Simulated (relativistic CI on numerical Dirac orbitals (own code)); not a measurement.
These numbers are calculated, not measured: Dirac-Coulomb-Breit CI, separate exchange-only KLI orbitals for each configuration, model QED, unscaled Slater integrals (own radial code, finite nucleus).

Configuration list (outside the closed core 1s2): 2s²2p⁴, 2s2p⁵, 2p⁶, 2s²2p³3s, 2p⁵3s, 2s²2p³3p, 2p⁵3p, 2s²2p³3d, 2p⁵3d, 2s2p⁴3s, 2s2p⁴3p, 2s2p⁴3d, 2s²2p³4s, 2s²2p³4p, 2s²2p³4d, 2s²2p³4f, 2s²2p²3s², 2s²2p²3s3p, 2s²2p³5s, 2s²2p²3s3d, 2s²2p³5p, 2s²2p²3p², 2s²2p³5d, 2s2p⁴4s, 2s²2p³5f, 2s²2p³5g, 2s2p⁴4p, 2s²2p²3p3d, 2s2p⁴4d, 2s2p⁴4f, 2s2p³3s², 2s²2p²3d², 2s2p³3s3p, 2s2p³3s3d, 2s2p³3p², 2s2p³3p3d. Levels of other configurations are missing.

At this charge energies of transitions that change n are usually good to better than 1 %, and those within a shell (Δn = 0) to a few per cent.

Outline of the computed level scheme of Ra LXXXI. Lowest level of each configuration: 2s²2p⁴ ³P2 at 0.0 eV; 2s2p⁵ ³P°2 at 3717.7 eV; 2p⁶ ¹S0 at 7592.6 eV; 2s²2p³3s ³P°2 at 12202.0 eV; 2s²2p³3p ³P1 at 12365.5 eV; 2s²2p³3d ³D°2 at 13427.2 eV; 2s2p⁴3s ⁵P3 at 15830.7 eV; 2s2p⁴3p ³D°3 at 16003.0 eV.

Some strong electric-dipole decays among the lowest 45 levels: 2s²2p³3d ³D°3 → 2s²2p⁴ ³P2 (4.8e+15 s⁻¹); 2s²2p³3d ³D°1 → 2s²2p⁴ ¹S0 (3.0e+15 s⁻¹); 2s²2p³3d ³D°2 → 2s²2p⁴ ³P2 (2.1e+15 s⁻¹); 2s2p⁴3p ³D°3 → 2s²2p⁴ ³P2 (1.1e+15 s⁻¹); 2s²2p³3d ³D°1 → 2s²2p⁴ ³P2 (5.5e+14 s⁻¹); 2s2p⁴3s ³P2 → 2s2p⁵ ³P°2 (5.1e+14 s⁻¹); 2s²2p³3s ¹D°2 → 2s²2p⁴ ¹D2 (5.1e+14 s⁻¹); 2s²2p³3s ³S°1 → 2s²2p⁴ ³P1 (4.8e+14 s⁻¹).

LS names give the leading component of a level, which can be under half, so a name can repeat, a term be missing and a line seem to break the LS rules.

Time and hardware: the calculation behind this took 4.4 s on one thread (processor not recorded).
